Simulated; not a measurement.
Reactions of C3H9BO (`BOCCC`).

Isolated molecules relaxed with PBE0-D4/def2-TZVP; ΔE leaves out vibrations. CBS: MP2 limit from def2 TZ/QZ plus the TZ coupled-cluster correction, frozen cores. This one scheme is used for every species. For Se outer-core shells are correlated without core-valence functions, which leaves a few kJ/mol of doubt a bond. Scalar relativity is left out up to krypton. Each species was taken in one conformer, which may not be the lowest.

(1) Order these by ΔE at CCSD(T)/CBS, lowest first. (Estimate.)
A. `BOCCC` + `N[SiH](F)F` → `BN[SiH](F)F` + `CCCO`
B. `BOCCC` + `[SiH3]Cl` → `BOC[SiH2]Cl` + `CC`
C. `BOCCC` + `FB(S)O[SiH3]` → `BOB(F)S` + `CCCO[SiH3]`
D. `BOCCC` + `CC[Se]C` → `B[Se]C` + `CCCOCC`
E. `BOCCC` + CH₃OH → `CCCO` + `BOC`
F. `BOCCC` + `C[SiH2][SiH2]S` → `BS[SiH2][SiH2]C` + `CCCO`
G. `BOCCC` + `[AlH3]` → `[BH2][AlH2]` + `CCCO`

Largest T1 diagnostic: 0.014, for `BS[SiH2][SiH2]C`.

Answers

(1) B (-0.15 eV), E (+0.02 eV), A (+0.19 eV), C (+0.38 eV), F (+0.59 eV), D (+0.87 eV), G (+1.88 eV).

Wall-clock times of runs on species here: PBE0-D4/def2-TZVP vibrational analysis (14 runs), 6 s to 3.3 min each. They ran on 2 to 4 threads of various AMD EPYC, Arm Neoverse and Intel Xeon processors (where recorded). Some shared hosts; development build.
